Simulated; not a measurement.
Species: the polonium ion Po51+. Configuration: [Ar] 3d10 4s2 4p3 (the NIST ground configuration).

All-electron calculation, scalar-relativistic Kohn-Sham, LB94 model potential, spin-polarised, spherical densities, finite nucleus; open shells are filled with parallel spins first (spin-orbit coupling, left out, can overturn this in heavy ions); Fermi nuclear charge, rms radius 5.5628 fm. Program: a radial shooting solver on a logarithmic mesh with Libxc functionals.

Energy parts (eV):
part                   energy
kinetic             634425.65
electron-nucleus  -1278758.17
Hartree             101517.82
(The LB94 potential has no energy functional, so no total or exchange-correlation energy is given.)

Orbitals (lengths in bohr, moments of r in powers of bohr):
orbital  occ.  eigenvalue (eV)      <r^2>
1s up       1        -96300.64  0.0003347
1s down     1        -96300.37  0.0003346
2s up       1        -19664.11   0.005042
2s down     1        -19661.83   0.005042
2p up       3        -17196.77   0.004323
2p down     3        -17193.45   0.004324
3s up       1        -6755.213    0.03150
3s down     1        -6753.977    0.03155
3p up       3        -6047.294    0.03246
3p down     3        -6046.343    0.03252
3d up       5        -5369.838    0.02653
3d down     5        -5368.878    0.02657
4s up       1        -3270.159     0.1229
4s down     1        -3266.319     0.1222
4p up       3        -3004.621     0.1320
4p down     0        -2999.592     0.1312

The highest occupied level is 4p up at -3004.6 eV. The spin density at the nucleus is -106.6 e/bohr^3 (1s -65.6, 2s 73.7, 3s 100.9, 4s -215.6). For comparison, the ionisation energy in NIST's Atomic Spectra Database is 2938 eV (theoretical). In exact Kohn-Sham theory the highest level is minus the ionisation energy; the functional's error, spin-orbit coupling or QED terms that a run lacks, the filling of open shells and the uncertainty of a tabulated value can all part the two. The density falls to 0.001 e/bohr^3 at r = 0.86 bohr. Spin moment in Bohr magnetons: 3.

Run time: the calculation behind this took 0.12 s of wall time on one thread (processor not recorded).
